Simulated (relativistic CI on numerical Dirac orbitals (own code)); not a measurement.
# Ac3+: what numerical and physical settings do to a radial Dirac CI calculation

Reference input:

```
atom Ac  Z=89  charge=3  electrons=86
nucleus A=227  rms_radius_fm=5.6697
hamiltonian dirac-coulomb  breit=on  qed=on  c_scale=1
orbitals kli  potential=per-configuration
slater_scale 1
correlation none
mixing on
grid step=0.0125 r_max=64.9
scf mixing=0.4 start=green max_iterations=150 tolerance=2e-08 node_fill=0.05
configurations
  [Xe] 4f14 5d10 6s2 6p6
  [Xe] 4f14 5d10 6s2 6p5 6d
  [Xe] 4f14 5d10 6s2 6p4 6d2
end
```

Computed lowest total energy -25704.55503 Ha, first excitation 146722.7 cm⁻¹, 36 SCF steps. Runs with settings changed; * marks those that are bad on purpose (the QED terms keep the true α when c is scaled):

```tsv
Changed	Outcome	Lowest level	ΔE (Ha)	First excitation (cm⁻¹)	SCF steps	Message
node fill of the KLI weights 0.5, SCF mixing 0.05	converged	6p⁶ ¹S0	0.0615	145675.4	46	
Breit term off, nuclear radius 7.3707 fm, SCF tolerance 1e-10	converged	6p⁶ ¹S0	-27.3	146843.2	42	
node fill of the KLI weights 0.2, nuclear radius 5.1028 fm, Slater scale 0.6	converged	6p⁶ ¹S0	-1.78	145465.8	36	
SCF tolerance 1e-10	converged	6p⁶ ¹S0	9.39e-10	146722.7	42	
node fill of the KLI weights 5 *	converged	6p⁶ ¹S0	1.05	143214.7	36	
speed of light × 0.2 *	not converged				1	SCF of 1s2 2s2 2p6 3s2 3p6 3d10 4s2 4p6 4d10 4f14 5s2 5p6 5d10 6s2 6p6 stopped: an orbital could not be found
```

With so few configurations and no correlation, terms lie too far apart (by 10 to 50 % near neutrality), their order can be wrong, and levels of other configurations are missing.
